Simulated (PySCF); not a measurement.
# Rn: ionisation energy

Rn [Rn] (1S) → Rn⁺ [Xe] 4f14 5d10 6s2 6p5 (2P), as a difference of total energies. All numbers are calculated (PySCF 2.14, a scalar-relativistic core potential, in cc-pVTZ-PP with ECP60MDF (5s4p3d1f, 39 functions)). Correlated levels: valence: 5s2 5p6 5d10 frozen. The calculations carry no spin-orbit coupling.

```csv
method,ionisation energy (eV),difference from reference (eV)
UHF,10.844,+0.096
M06-L,11.565,+0.817
MN15,11.590,+0.842
MP2 (valence),11.573,+0.825
SCS-MP2 (valence),11.515,+0.767
CCSD (valence),11.512,+0.764
CCSD(T) (valence),11.543,+0.795
```

Reference: 10.748 eV (measured; NIST Atomic Spectra Database, ionization energies).

The reference lies between the lowest fine-structure levels, while these numbers refer to the centres of the terms.

Errors of the correlated levels include the incompleteness of this basis and the frozen core.
